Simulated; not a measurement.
U XXX, configuration [Kr] 4d10 4f14 5s2 5p1 (the NIST ground configuration). Calculated with a radial shooting solver on a logarithmic mesh with Libxc functionals: scalar-relativistic Kohn-Sham, SCAN, spin-polarised, spherical densities, finite nucleus; open shells are filled with parallel spins first (spin-orbit coupling, left out, can overturn this in heavy ions); meta-GGA in the generalised Kohn-Sham scheme; Fermi nuclear charge, rms radius 5.8571 fm.

Normalised radial functions P(r) = r R(r), r in bohr:

```
   r/bohr * 4d up, o 5s up, + 5p up (the largest magnitude, 1.9, reaches the edge; | marks zero, & curves that meet)
0.0006217                             & o
0.0007122                             & o
0.0008095                             & o
0.0009274                             & o
 0.001054                             & o
 0.001208                             &  o
 0.001373                             &  o
 0.001572                             &  o
 0.001787                             &  o
 0.002048                             &  o
 0.002327                             &   o
 0.002666                             &   o
  0.00303                             *+  o
 0.003472                             *+  o
 0.003946                             *+  o
 0.004521                             *+   o
 0.005138                             *+   o
 0.005886                             *+   o
  0.00669                             * + o
 0.007665                             * + o
 0.008711                             * + o
 0.009981                             *  &
  0.01134                             * o+
    0.013                             |&  +
  0.01477                             o*  +
  0.01692                            o|*   +
  0.01923                           o | *   +
  0.02204                         o   | *   +
  0.02504                        o    |  *   +
  0.02869                       o     |   *  +
  0.03261                      o      |    * +
  0.03736                      o      |     +*
  0.04246                       o     |    +  *
  0.04865                        o    |  +      *
  0.05529                          o  |+          *
  0.06335                            +o             *
    0.072                         +   |  o           *
  0.08249                       +     |     o         *
  0.09375                     +       |        o      *
   0.1074                    +        |         o    *
   0.1221                    +        |        o  *
   0.1399                       +     |     o*
    0.159                           + |o*
   0.1821                       *o    |  +
    0.207                *  o         |       +
   0.2371         *      o            |           +
   0.2695     *          o            |            +
   0.3088  *                o         |          +
   0.3509  *                       o  |      +
   0.4021     *                      +|     o
    0.457         *          +        |             o
   0.5236             +*              |                   o
    0.595        +          *         |                      o
   0.6817        +              *     |                    o
   0.7748          +               *  |                o
   0.8877               +            *|           o
    1.009                   +        *|      o
    1.156                        +    *  o
    1.314                           + *o
    1.505                            +&
    1.711                             &
     1.96                             &
    2.228                             &
```

4d up: eigenvalue -1497.1 eV, 1 radial node at r = 0.164 bohr, <r> = 0.351 bohr, 90 % of the charge inside 0.518 bohr. 5s up: eigenvalue -1012.8 eV, 4 radial nodes at r = 0.0154, 0.0634, 0.164, 0.369 bohr, <r> = 0.617 bohr, 90 % of the charge inside 0.859 bohr. 5p up: eigenvalue -890.36 eV, 3 radial nodes at r = 0.0595, 0.170, 0.397 bohr, <r> = 0.666 bohr, 90 % of the charge inside 0.930 bohr.

Timing: the run behind this needed 0.32 s on one thread (processor not recorded).
